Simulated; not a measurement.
PBE against PBE0 for [GaI2]+, multiplicity 1. Each level is taken at its own relaxed geometries (where no basis is named, def2-TZVP with def2 ECPs; correlated levels with the program's default frozen cores; DFT functionals carry a dispersion term only where D3 is named).

The structure compared is the lowest at PBE0 among those that both levels reach and that pass the checks made (modes over 15 cm⁻¹, clear bonding, no singlet with degenerate open orbitals and, where defined, T1 under 0.022 for singlets or 0.03 for open shells and <S²> within 0.1 of the pure value). Its geometry at PBE:

```xyz
3

Ga     0.0002     0.0000     0.0000
I     -0.2230     1.8916    -1.4394
I      0.2228    -1.8916     1.4394
```
Charge +1, spin multiplicity 1.

| quantity | PBE | PBE0 | MP2 |
|---|---|---|---|
| mean I–Ga bond (Å) | 2.387 | [?] | 2.348 |
| highest mode (cm⁻¹) | 375 | [?] | 411 |
| harmonic zero-point energy (kcal/mol) | 0.97 | [?] | 1.07 |

Problem. Estimate the withheld PBE0 values from the levels shown.

Solution. 
- mean I–Ga bond (Å), PBE0: 2.368
- highest mode (cm⁻¹), PBE0: 390
- harmonic zero-point energy (kcal/mol), PBE0: 1.01

PBE − PBE0: mean I–Ga bond (Å) +0.020; highest mode (cm⁻¹) -16; harmonic zero-point energy (kcal/mol) -0.05.

The ab initio and DFT runs are restricted. MP2 started from a stationary point reached with PBE0/def2-TZVP with def2 ECPs. Only some starts were tried; other isomers or loose complexes may lie lower. Modes are matched by rank, not by symmetry. 

PBE0 is itself an approximate functional, so these are differences between two approximations. Differences are taken before rounding.
Bonds are judged by distance (1.2 times the sum of covalent radii, 1.32 for bridging hydrogen, 1.5 where pieces are held stiffly; atoms across a flat four-ring of two O, N, S or halogen bridges, and doubly bridged s-block atoms, are not joined).
